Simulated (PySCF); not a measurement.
A computed series M(CN)3

Computed with PySCF 2.14.0, r2SCAN, def2-SVP on the ligands, density fitting, scalar-relativistic core potentials, no spin-orbit coupling, vacuum. Each member is relaxed from one template within its symmetry. Distances are means of the shortest metal–ligand contacts, charges and spins Mulliken's; removal energies are rigid, with the ligand's formal charge and no counterpoise, so too large; for an anion taken off a cation in vacuum most of it is the attraction of opposite charges, and multiply charged cations can part far more cheaply with an electron moved from ligand to metal. lcecp potentials hold a fixed number of 4f electrons in the core, out of states, spins and gaps.

(1) Order these by the M–CN distance, lowest first.
A. Nd, lcecp-1-SVP with ECP49
B. Lu, lcecp-1-SVP with ECP60
C. La, lcecp-1-SVP with ECP46
D. Bi, def2-SVP with ECP60

(2) What else do they give?

Moved off a saddle point of the template and relaxed again: La, Bi. One start shape was tried for each, so a minimum needn't be the lowest isomer.

Answers

(1) D (2.233), B (2.295), A (2.417), C (2.480).

(2) 
```tsv
metal	basis on the metal	point group	M–CN (Å)	charge on M (e)	dipole (D)	removal of one CN (eV)	unstable modes (below −25 cm⁻¹)
La	lcecp-1-SVP with ECP46	C3v	2.480	1.45	4.86	8.32	not given
Nd	lcecp-1-SVP with ECP49	D3h	2.417	1.41	0.00	8.55	not given
Lu	lcecp-1-SVP with ECP60	D3h	2.295	1.34	0.00	9.18	not given
Bi	def2-SVP with ECP60	C3v	2.233	1.07	6.42	9.35	not given
```

Run times: 12 timed runs behind this (inputs of 7 atoms) took 2.1 s to 2.3 min of wall time each (median 34 s), on 2 threads of Arm Neoverse V1 or Arm Neoverse V2. The hosts were shared with other jobs.
